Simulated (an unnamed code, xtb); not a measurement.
C3H2F4: 3 structures ranked

3 gas-phase structures of C3H2F4, from a drawn sample of its isomers (lower ones may exist). Each was relaxed with GFN2-xTB:

A. `F/C=C\C(F)(F)F`, a singlet
B. `F/C=C/C(F)(F)F`, a singlet
C. `C=C(F)C(F)(F)F`, a singlet

Problem. Which do you expect lowest at r2SCAN-D4/def2-SVP, and how would the others follow?

Solution. Calculated order at r2SCAN-D4/def2-SVP: B (0.0), A (1.8), C (1.8) kcal/mol. Less than 1 kcal/mol parts A and C, so the order within that pair means little.

Energies above the lowest of each column, in kcal/mol; the last columns are at PBE0-D3(BJ)/def2-SVP geometries:

```csv
structure,GFN2-xTB,HF/STO-3G,r2SCAN-D4/def2-SVP,PBE0-D3(BJ)/def2-SVP,CCSD(T)/def2-SVP + ΔMP2/def2-TZVPP
B,0.0,0.0,0.0,0.0,0.0
A,2.4,0.8,1.8,1.8,2.1
C,4.8,1.6,1.8,2.0,1.6
```

Every level run on B puts it lowest or level with the lowest. CCSD(T)/def2-SVP + ΔMP2/def2-TZVPP orders those it was run on as B (0.0), C (1.6), A (2.1) kcal/mol. Less than 1 kcal/mol parts C and A, so the order within that pair means little. ΔMP2 is the change of the MP2 energy from the smaller to the larger basis.

Programs: unnamed code, xtb 6.7.1.

Wall time of the runs with 9 atoms in the input: unnamed code (18 runs), 1.1 s to 5.9 min each. They ran on 2 threads of AMD EPYC (Zen 3). The times give a sense of scale. The hosts were shared, so the times are rough. The unnamed code was a development build.
